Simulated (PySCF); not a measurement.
C4H4FO2 (doublet state).
Numbering: `[O:1]=[CH:2]/[C:3]([F:4])=[CH:5]\[CH:6][OH:7]` (hydrogens: H8 on C2; H9 on C5; H10 on C6; H11 on O7)

Structure used (GFN2-xTB), in Å, numbered top down from 1:
```
atom  x, y, z in Å
O1     1.420   -1.743   -0.090
C2     1.819   -0.590   -0.022
C3     0.983    0.566    0.038
F4     1.630    1.749    0.110
C5    -0.413    0.627    0.030
C6    -1.225   -0.468   -0.039
O7    -2.552   -0.422   -0.048
H8     2.897   -0.355    0.001
H9    -0.852    1.618    0.084
H10   -0.825   -1.470   -0.094
H11   -2.878    0.490    0.004
```

The hyperfine couplings belong to this conformer and change with its torsions.

The calculation used UKS B3LYP, pcH-1 on C F H O, non-relativistic, mean-field spin-orbit, GIAO in PySCF 2.14.0. Geometry: GFN2-xTB, one conformer, isolated molecule. The geometry wasn't refined by DFT: couplings that depend on bond lengths, twists or pyramidal angles can differ widely from those at the functional's own minimum. The SCF solution wasn't tested for stability.

(1) Give the principal g shifts and their parts.

(2) How much does each term add to the isotropic shift?

(3) At 9.587 GHz, how far is the centre of the isotropic spectrum from where a free electron (g = 2.002319) resonates?

(4) What effective moment and Curie constant follow for a powder?

(5) In a frozen sample, at which fields do the three g values resonate at 9.5, 34, 94 and 263 GHz (hyperfine left aside), and which band first spreads them over more than twice a line width of 0.5 mT?

## Answers

(1) 
| Δg (ppm) | 1 | 2 | 3 |
| --- | --- | --- | --- |
| relativistic mass correction | -241 | -241 | -241 |
| gauge correction | -11 | 49 | 44 |
| orbital Zeeman/spin–orbit | -51 | 3205 | 4981 |
| total | -303 | 3013 | 4784 |

So g = 2.00202, 2.00533, 2.00710 and g_iso = 2.00482; the tensor is rhombic: the two nearest values differ by 35 % of g3 − g1. Axes: g1 is normal to the molecular plane and g2 points within 7° of the C6–O7 bond.

(2) The orbital-Zeeman/spin–orbit term 2712, the mass correction -241 and the gauge correction 27 ppm, for a total of 2498 ppm. The orbital-Zeeman/spin–orbit term is the largest in size. The mass correction is the same along every axis, so the anisotropy comes from the other two: their spans along these axes are 59 (gauge) and 5032 ppm (orbital Zeeman/spin–orbit).

(3) B = hν/(g μB) with μB/h = 13.99624 MHz/mT gives 342.09 mT for the free electron and 341.66 mT at g_iso, 0.43 mT lower.

(4) With the mean of g² = 4.0193 and S(S+1) = 0.75: μ_eff = √(⟨g²⟩S(S+1)) = 1.736 μB and χT = 0.12505·⟨g²⟩·S(S+1) = 0.377 cm³ K/mol (cgs; spin-Hamiltonian part alone).

(5) 
```
band    GHz  B(g3) mT  B(g2) mT  B(g1) mT  spread mT
   X    9.5    338.18    338.47    339.03       0.86
   Q   34.0   1210.31   1211.38   1213.39       3.08
   W   94.0   3346.16   3349.12   3354.66       8.50
   J  263.0   9362.13   9370.40   9385.92      23.79
```

The spread grows in proportion to the frequency. Q band is the first where it exceeds 1.0 mT.

The Mulliken spin populations are largest on C3 (+0.46), C6 (+0.34), O1 (+0.23) and C5 (-0.13). Three atoms exceed +0.15. The positive populations add up to 1.16 and the negative ones to -0.16, together 2S = 1.

The HOMO–LUMO gaps are 4.58 eV among the α and 4.01 eV among the β orbitals.

The SMILES draws the unpaired electron on C6; the largest computed Mulliken spin population is on C3 (0.46 against 0.34).

Cost: the PySCF run behind this (11 atoms in its input) took 81 s of wall time on one thread of Intel Xeon at 2.5 GHz, with a peak memory of 0.75 GiB. The host was shared with other jobs.
